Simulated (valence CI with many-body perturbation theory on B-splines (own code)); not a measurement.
# E1 transitions of Rg8+

Computed by valence CI with perturbative core correlation (CI+MBPT): three valence electrons over a frozen Dirac-Fock core [Rn] 5f14, a basis of 7 s, 7 p, 8 d, 6 f, 4 g, 1 h functions for each j, with the one-electron correlation potential Σ1 (screened to all orders), the two-electron term Σ2, the three-electron term Σ3, Breit, model QED; selected single and double excitations, second order for the rest (own B-spline code, finite nucleus).

No measured spectrum was set against this ion. As an estimate, terms of the open shell hold to 2 to 4 % of their energy, and close levels can change places; different configurations can be misplaced against each other by 1,000 to 8,000 cm⁻¹. The list stops below the first excitations out of the core. The start configuration was taken from a lighter ion of the sequence.

Lines 151 to 200 of 267 in falling wavelength, among levels below 295860 cm⁻¹, chosen from the strongest by gf and those to the six lowest levels. Wavelengths and rates use the calculated energies, so an error of 2000 cm⁻¹ moves a line at 676.0 Å by 1.4 % and its rate by three times that or more. Electric multipoles are in the length gauge, E1 and E2 with the static RPA response of the core. Weak lines are less certain than strong ones. Lines between different terms over intervals too small for the method are left out, as are lines whose strength nearly cancels. The highest levels of a list are the least certain.

Levels are named by their leading jj configuration (3d3/2^4 stands for four electrons in 3d with j = 3/2), which in mixed levels can hold well under half, so a name can repeat and another be missing. Letters in brackets count levels of one name in rising energy.

| λ vac (Å) | Upper | Lower | A (s⁻¹) | S (a.u.) with core polarisation | S without |
| --- | --- | --- | --- | --- | --- |
| 676.0 | (6d3/2 6d5/2 7p1/2) J=7/2 [a] | (6d5/2^3) J=9/2 | 1.88e+06 | 2.29e-03 | 3.19e-03 |
| 674.2 | (6d3/2 6d5/2 7p1/2) J=3/2 [b] | (6d3/2^2 7s) J=5/2 | 4.94e+06 | 2.99e-03 | 4.28e-03 |
| 669.8 | (6d3/2^2 7p1/2) J=5/2 | (6d3/2 6d5/2^2) J=7/2 [a] | 1.23e+06 | 1.10e-03 | 1.49e-03 |
| 666.8 | (6d5/2^2 7p1/2) J=9/2 | (6d3/2 6d5/2 7s) J=7/2 [a] | 1.37e+08 | 2.01e-01 | 2.85e-01 |
| 664.9 | (6d3/2 6d5/2 7p1/2) J=5/2 [b] | (6d3/2^2 7s) J=3/2 | 7.26e+07 | 6.32e-02 | 8.99e-02 |
| 662.6 | (6d3/2^2 7p1/2) J=3/2 | (6d3/2 6d5/2^2) J=1/2 | 2.91e+06 | 1.67e-03 | 2.35e-03 |
| 659.9 | (6d3/2 6d5/2 7p1/2) J=3/2 [b] | (6d5/2^3) J=3/2 | 9.88e+06 | 5.61e-03 | 8.07e-03 |
| 659.4 | (6d3/2^2 7p1/2) J=3/2 | (6d3/2 6d5/2^2) J=3/2 [a] | 1.13e+04 | 6.42e-06 | 3.79e-05 |
| 649.4 | (6d3/2 6d5/2 7p1/2) J=5/2 [a] | (6d3/2 6d5/2^2) J=3/2 [b] | 9.84e+06 | 7.98e-03 | 1.12e-02 |
| 646.3 | (6d3/2 6d5/2 7p1/2) J=3/2 [b] | (6d3/2^2 7s) J=3/2 | 1.81e+07 | 9.64e-03 | 1.37e-02 |
| 638.0 | (6d3/2^2 7p1/2) J=5/2 | (6d3/2^2 6d5/2) J=5/2 [b] | 2.16e+07 | 1.66e-02 | 2.36e-02 |
| 626.4 | (6d3/2 6d5/2 7p1/2) J=9/2 | (6d5/2^3) J=9/2 | 4.51e+07 | 5.47e-02 | 7.76e-02 |
| 622.3 | (6d3/2 6d5/2 7p1/2) J=3/2 [a] | (6d3/2 6d5/2^2) J=3/2 [b] | 2.20e+05 | 1.05e-04 | 1.41e-04 |
| 613.6 | (6d3/2 6d5/2 7p1/2) J=1/2 | (6d3/2 6d5/2^2) J=3/2 [b] | 7.50e+07 | 1.71e-02 | 2.44e-02 |
| 609.8 | (6d3/2 6d5/2 7p1/2) J=7/2 [b] | (6d5/2^3) J=9/2 | 2.30e+07 | 2.06e-02 | 2.98e-02 |
| 607.6 | (6d3/2^2 7p1/2) J=1/2 | (6d3/2 6d5/2^2) J=1/2 | 1.27e+08 | 2.80e-02 | 4.05e-02 |
| 604.8 | (6d3/2^2 7p1/2) J=1/2 | (6d3/2 6d5/2^2) J=3/2 [a] | 2.58e+06 | 5.63e-04 | 7.90e-04 |
| 603.8 | (6d3/2 6d5/2 7p1/2) J=5/2 [b] | (6d3/2 6d5/2^2) J=3/2 [b] | 1.72e+07 | 1.12e-02 | 1.52e-02 |
| 600.8 | (6d3/2 6d5/2 7p1/2) J=7/2 [a] | (6d3/2 6d5/2^2) J=7/2 [b] | 4.13e+07 | 3.53e-02 | 5.11e-02 |
| 600.5 | (6d3/2^2 7p1/2) J=3/2 | (6d3/2^2 6d5/2) J=5/2 [b] | 1.30e+07 | 5.55e-03 | 7.59e-03 |
| 597.5 | (6d3/2 6d5/2 7p1/2) J=5/2 [a] | (6d3/2 6d5/2^2) J=7/2 [b] | 3.21e+07 | 2.02e-02 | 2.87e-02 |
| 591.9 | (6d5/2^2 7p1/2) J=7/2 | (6d5/2^3) J=5/2 | 4.75e+06 | 3.89e-03 | 5.88e-03 |
| 591.4 | (6d3/2 6d5/2 7p1/2) J=7/2 [a] | (6d3/2 6d5/2^2) J=5/2 [b] | 3.07e+06 | 2.51e-03 | 4.13e-03 |
| 588.4 | (6d3/2 6d5/2 7p1/2) J=3/2 [b] | (6d3/2 6d5/2^2) J=3/2 [b] | 2.18e+07 | 8.79e-03 | 1.27e-02 |
| 588.2 | (6d3/2 6d5/2 7p1/2) J=5/2 [a] | (6d3/2 6d5/2^2) J=5/2 [b] | 2.22e+07 | 1.34e-02 | 1.82e-02 |
| 577.7 | (6d3/2 6d5/2 7p1/2) J=7/2 [a] | (6d3/2 6d5/2^2) J=5/2 [a] | 2.61e+07 | 1.99e-02 | 2.88e-02 |
| 574.6 | (6d3/2 6d5/2 7p1/2) J=5/2 [a] | (6d3/2 6d5/2^2) J=5/2 [a] | 1.72e+06 | 9.68e-04 | 1.33e-03 |
| 574.2 | (6d5/2^2 7p1/2) J=7/2 | (6d3/2^2 7s) J=5/2 | 5.76e+05 | 4.31e-04 | 5.55e-04 |
| 567.1 | (6d3/2^2 7p1/2) J=5/2 | (6d3/2^2 6d5/2) J=7/2 | 1.55e+07 | 8.39e-03 | 1.16e-02 |
| 565.9 | (6d3/2 6d5/2 7p1/2) J=3/2 [a] | (6d3/2 6d5/2^2) J=5/2 [b] | 4.70e+07 | 1.68e-02 | 2.45e-02 |
| 561.2 | (6d3/2 6d5/2 7p1/2) J=9/2 | (6d3/2 6d5/2^2) J=7/2 [b] | 9.74e+07 | 8.50e-02 | 1.22e-01 |
| 558.7 | (6d3/2 6d5/2 7p1/2) J=5/2 [b] | (6d3/2 6d5/2^2) J=7/2 [b] | 1.96e+07 | 1.01e-02 | 1.47e-02 |
| 556.8 | (6d3/2^2 7p1/2) J=5/2 | (6d3/2^2 6d5/2) J=3/2 | 3.82e+07 | 1.95e-02 | 2.79e-02 |
| 555.1 | (6d3/2 6d5/2 7p1/2) J=5/2 [a] | (6d3/2 6d5/2^2) J=3/2 [a] | 1.55e+06 | 7.84e-04 | 1.14e-03 |
| 553.3 | (6d3/2 6d5/2 7p1/2) J=3/2 [a] | (6d3/2 6d5/2^2) J=5/2 [a] | 7.63e+07 | 2.55e-02 | 3.62e-02 |
| 550.6 | (6d3/2 6d5/2 7p1/2) J=5/2 [b] | (6d3/2 6d5/2^2) J=5/2 [b] | 1.83e+06 | 9.07e-04 | 1.39e-03 |
| 547.9 | (6d3/2 6d5/2 7p1/2) J=7/2 [b] | (6d3/2 6d5/2^2) J=7/2 [b] | 4.58e+07 | 2.98e-02 | 4.05e-02 |
| 546.9 | (6d3/2 6d5/2 7p1/2) J=7/2 [a] | (6d3/2 6d5/2^2) J=9/2 | 2.36e+07 | 1.53e-02 | 2.26e-02 |
| 540.1 | (6d3/2 6d5/2 7p1/2) J=7/2 [b] | (6d3/2 6d5/2^2) J=5/2 [b] | 1.90e+06 | 1.18e-03 | 2.22e-03 |
| 539.9 | (6d3/2^2 7p1/2) J=3/2 | (6d3/2^2 6d5/2) J=1/2 | 3.40e+07 | 1.06e-02 | 1.46e-02 |
| 539.9 | (6d3/2^2 7p1/2) J=5/2 | (6d3/2^2 6d5/2) J=5/2 [a] | 4.43e+06 | 2.06e-03 | 2.88e-03 |
| 539.6 | (6d3/2 6d5/2 7p1/2) J=9/2 | (6d3/2 6d5/2^2) J=11/2 | 8.09e+07 | 6.27e-02 | 9.30e-02 |
| 538.7 | (6d3/2 6d5/2 7p1/2) J=5/2 [b] | (6d3/2 6d5/2^2) J=5/2 [a] | 1.05e+08 | 4.88e-02 | 6.88e-02 |
| 537.7 | (6d3/2 6d5/2 7p1/2) J=3/2 [b] | (6d3/2 6d5/2^2) J=5/2 [b] | 8.71e+06 | 2.67e-03 | 4.01e-03 |
| 537.3 | (6d3/2 6d5/2 7p1/2) J=3/2 [a] | (6d3/2 6d5/2^2) J=1/2 | 7.06e+07 | 2.16e-02 | 2.99e-02 |
| 535.8 | (6d3/2 6d5/2 7p1/2) J=7/2 [a] | (6d3/2 6d5/2^2) J=7/2 [a] | 3.41e+07 | 2.07e-02 | 2.96e-02 |
| 535.2 | (6d3/2 6d5/2 7p1/2) J=3/2 [a] | (6d3/2 6d5/2^2) J=3/2 [a] | 3.64e+06 | 1.10e-03 | 1.28e-03 |
| 533.1 | (6d3/2 6d5/2 7p1/2) J=5/2 [a] | (6d3/2 6d5/2^2) J=7/2 [a] | 6.13e+06 | 2.75e-03 | 4.02e-03 |
| 530.9 | (6d3/2 6d5/2 7p1/2) J=1/2 | (6d3/2 6d5/2^2) J=1/2 | 6.04e+07 | 8.92e-03 | 1.20e-02 |
| 528.8 | (6d3/2 6d5/2 7p1/2) J=1/2 | (6d3/2 6d5/2^2) J=3/2 [a] | 1.45e+05 | 2.12e-05 | 4.69e-05 |

Timing: the calculation behind this took 82 s of wall time on one thread of Arm Neoverse V1. The host was shared with other jobs.
